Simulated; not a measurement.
The numbers below are computed, except where a source is named.
Minus the highest occupied eigenvalue as an estimate of the ionisation energy, At to At19+. The LB94 potential has the -1/r tail that LDA and GGA lack but no energy functional. Level of theory: Dirac Kohn-Sham, LB94 model potential, spin-unpolarised, spherical densities, finite nucleus; open shells fill j = l - 1/2 first; Fermi nuclear charge, rms radius 5.5391 fm (a radial shooting solver on a logarithmic mesh with Libxc functionals).

species,configuration,HOMO,-e(HOMO) (eV),<r> (bohr),"IE, NIST (eV)",kind
At,[Hg] 6p5,6p3/2,10.106,2.70,9.318,exp.
At+,[Hg] 6p4,6p3/2,18.360,2.53,17.88,semi-emp.
At2+,[Hg] 6p3,6p3/2,27.447,2.40,26.58,semi-emp.
At3+,[Hg] 6p2,6p1/2,41.756,2.08,39.650,semi-emp.
At4+,[Hg] 6p1,6p1/2,53.040,2.00,50.390,semi-emp.
At5+,[Hg],6s1/2,78.126,1.75,72,theory
At6+,[Xe] 4f14 5d10 6s1,6s1/2,91.656,1.71,85,theory
At7+,[Xe] 4f14 5d10,5d5/2,132.05,1.10,130,theory
At8+,[Xe] 4f14 5d9,5d5/2,151.97,1.08,149,theory
At9+,[Xe] 4f14 5d8,5d5/2,172.52,1.06,169,theory
At10+,[Xe] 4f14 5d7,5d5/2,193.68,1.04,192,theory
At11+,[Xe] 4f14 5d6,5d5/2,215.41,1.02,212,theory
At12+,[Xe] 4f14 5d5,5d5/2,237.72,1.00,236,theory
At13+,[Xe] 4f14 5d4,5d3/2,266.00,0.967,263,theory
At14+,[Xe] 4f14 5d3,5d3/2,289.79,0.953,287,theory
At15+,[Xe] 4f14 5d2,5d3/2,314.11,0.939,311,theory
At16+,[Xe] 4f14 5d1,5d3/2,338.97,0.925,335,theory
At17+,[Xe] 4f14,5p3/2,442.17,0.840,452,theory
At18+,[Kr] 4d10 4f14 5s2 5p5,5p3/2,469.87,0.831,481,theory
At19+,[Kr] 4d10 4f14 5s2 5p4,5p3/2,498.00,0.822,510,theory

Reference values: NIST Atomic Spectra Database (exp. = measured, semi-emp. = semi-empirical, theory = theoretical value adopted there). Spin polarisation and multiplet splitting are left out.

Beside tabulated values, note that spin-unpolarised runs miss the spin-polarisation part of the exchange energy of open shells.

Cost: 20 timed runs behind this took 0.23 to 8.4 s of wall time each (median 0.26 s), on one thread (processor not recorded).
